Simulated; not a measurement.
Consider the substitution at a C–C bond: `C=CCC[SiH3]` + `[SiH3][SeH]` → `[SiH3]C[Se][SiH3]` + propene.

Program: an electronic-structure code. Geometries: PBE0-D4/def2-TZVP. ΔE: electronic, gas phase. CCSD(T)/CBS adds triple-zeta CCSD(T) − MP2 to the extrapolated MP2 energy (def2 sets, frozen cores). Functionals use def2-TZVPP. B3LYP here is the variant with VWN-RPA as its local correlation; programs differ in this. For Se outer-core shells are correlated without core-valence functions, which leaves a few kJ/mol of doubt a bond. Scalar relativity is left out up to krypton. Each species was taken in one conformer, which may not be the lowest.

```tsv
species	B3LYP-D4 energy (Eh)
`C=CCC[SiH3]`	-448.02640
`[SiH3][SeH]`	-2693.54418
`[SiH3]C[Se][SiH3]`	-3023.60537
`C=CC`	-117.96675
```

**Question.** Work out ΔE.

**Answer.** ΔE = (-3023.60537) + (-117.96675) − (-448.02640) − (-2693.54418) = -0.00154 Eh = -4.0 kJ/mol. CCSD(T)/CBS gives -2.1 kJ/mol.

Largest T1 diagnostic among the species: 0.010.

From PBE to PBE0 (25 % exact exchange), in def2-TZVPP and without D4, ΔE moves by +3.0 kJ/mol. In def2-TZVPP, CCSD(T) changes the Hartree–Fock value by −4.2 kJ/mol (the triples alone add −1.6 kJ/mol) and MP2 changes it by −7.0 kJ/mol.

Wall-clock times of runs on species here (6 to 15 atoms): PBE0-D4/def2-TZVPP single point (4 runs), 1.2 to 4.4 s each; CCSD(T)/def2-TZVPP single point (4 runs), 10 s to 14 min each. They ran on 2 to 4 threads of AMD EPYC 7B13 or Arm Neoverse V2 (where recorded). Some hosts were shared with other jobs. The program was a development build.
